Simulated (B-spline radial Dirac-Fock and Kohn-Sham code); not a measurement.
Characteristic X-ray lines: At⁵²⁺

System: astatine as At⁵²⁺, 1s2 2s2 2p6 3s2 3p6 3d10 4s2 4p3.

These are calculated numbers from an atomic code on a B-spline grid; the model is Dirac-Fock (average of configuration) total-energy differences with a finite nucleus, the Breit interaction including its frequency dependence, and self-energy and vacuum-polarisation corrections. A line energy is the difference of two single-hole energies; the list is a selection of electric-dipole transitions between resolved j subshells. Correlation and solid-state effects are left out.

| line | energy (eV) | wavelength (Å) |
| --- | --- | --- |
| K-M3 | 92499.9 | 0.13404 |
| K-L3 | 81550.2 | 0.15203 |
| L1-M3 | 14230.2 | 0.87128 |
| L3-N1 | 13704.6 | 0.90469 |
| L3-M5 | 11557.4 | 1.0728 |
| L3-M4 | 11429.4 | 1.0848 |
| L3-M1 | 10029.6 | 1.2362 |
| M3-N1 | 2754.9 | 4.5004 |
